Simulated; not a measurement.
Results at the PBE0-D4/def2-TZVP geometry: size of the dipole moment (ωB97M-V/def2-TZVPP) 0.79 D; HOMO energy (ωB97M-V/def2-TZVPP) -10.16 eV; HOMO–LUMO gap (ωB97M-V/def2-TZVPP) 10.62 eV.

Each molecule was computed in one conformer, which needn't be the lowest.

(1) Which molecule gave them?
A. `[SH][SnH3]`
B. `C[O][Sn]([F])([F])[F]`
C. `C[O][SnH]([SH])[Cl]`
D. `[F][Sn]([F])([F])[SiH3]`

Answers

(1) C. The others give `C[O][Sn]([F])([F])[F]`: 2.77, -11.64, 10.87; `[SH][SnH3]`: 1.51, -9.45, 10.44; `[F][Sn]([F])([F])[SiH3]`: 5.58, -11.69, 11.65.

Wall times of runs on species here: PBE0-D4/def2-TZVP vibrational analysis (4 runs), 25 s to 2.4 min each. They ran on 2 to 4 threads of Intel Xeon Platinum 8375C (where recorded). Some shared hosts; development build.
